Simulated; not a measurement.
Ra+, configuration [Rn] 7s1.

Calculated with a radial shooting solver on a logarithmic mesh with Libxc functionals: Dirac Kohn-Sham, PBE, spin-unpolarised, spherical densities, point nucleus.

Energy parts (eV):
| part | energy |
|---|---|
| total | -681647.24 |
| kinetic | 817725.60 |
| electron-nucleus | -1744041.72 |
| Hartree | 256684.62 |
| exchange-correlation | -12015.73 |

Orbitals (lengths in bohr, moments of r in powers of bohr; r(90%) holds 90 % of the orbital's charge):
orbital  occ.  eigenvalue (eV)      <r^2>  r(90%)
1s1/2       2        -104028.9  0.0002958  0.0268
2s1/2       2        -19102.04   0.004392  0.0953
2p1/2       2        -18388.26   0.003055  0.0829
2p3/2       4        -15311.58   0.004227  0.0957
3s1/2       2        -4741.409    0.02841   0.232
3p1/2       2        -4418.462    0.02565   0.224
3p3/2       4        -3718.075    0.03185   0.248
3d3/2       4        -3200.205    0.02405   0.223
3d5/2       6        -3055.052    0.02571   0.229
4s1/2       2        -1167.254     0.1334   0.492
4p1/2       2        -1023.999     0.1340   0.497
4p3/2       4        -845.7047     0.1628   0.547
4d3/2       4        -615.6671     0.1647   0.561
4d5/2       6        -582.5679     0.1742   0.576
4f5/2       6        -281.4904     0.1749   0.602
4f7/2       8        -273.2613     0.1799   0.610
5s1/2       2        -247.0213     0.5997    1.04
5p1/2       2        -193.8355     0.6631    1.10
5p3/2       4        -154.7449     0.8105    1.21
5d3/2       4         -77.7860      1.092    1.44
5d5/2       6         -72.2391      1.163    1.48
6s1/2       2         -40.4051      3.143    2.39
6p1/2       2         -26.3522      4.107    2.76
6p3/2       4         -20.6786      5.255    3.13
7s1/2       1          -7.6969      20.75    6.19

The highest occupied level is 7s1/2 at -7.697 eV. Summed over all electrons, <r^2> = 79.28 bohr^2, which gives a Langevin (diamagnetic) susceptibility term of -62.8 x 10^-6 cm^3/mol. The density falls to 0.001 e/bohr^3 at r = 4.78 bohr.

Run time: the calculation behind this took 0.18 s of wall time on one thread (processor not recorded).
